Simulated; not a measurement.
An input meant for SeH2 (H₂Se) (charge 0, singlet; atoms displaced at random, 0.03 Å in each coordinate).

```yaml
crystal:
  periodic: [false, false, false]
  atoms:
    - {symbol: Se, position_ang: [0.070782, -0.003968, -0.716976]}
    - {symbol: H, position_ang: [1.047051, -0.067848, 0.387641]}
    - {symbol: H, position_ang: [-1.053952, 0.012356, 0.378581]}
basis:
  gaussian: {orbitals: def2-mTZVPP}
magnetization: {spin_polarized: true, initial_magnetization: 1}
hamiltonian: {xc: {name: B97M-V}}
scf: {lower_state_search: off}
```

```sh
$ dft run in.yaml --threads 2 --pin off --events-out ev --progress --plain --max-ram 4352MiB
```

Shortened log:

```
Error: a molecule whose nuclei and cores have a total charge of 36 cannot have a net charge of 0 together with 1 unpaired electrons
```

In this input the number of unpaired electrons doesn't fit the electron count. The input was rejected before any iteration.

The calculation behind this (3 atoms in its input) lasted 0.05 s of wall time on 2 threads of Arm Neoverse N1. The host was shared with other jobs. The program was a development build.
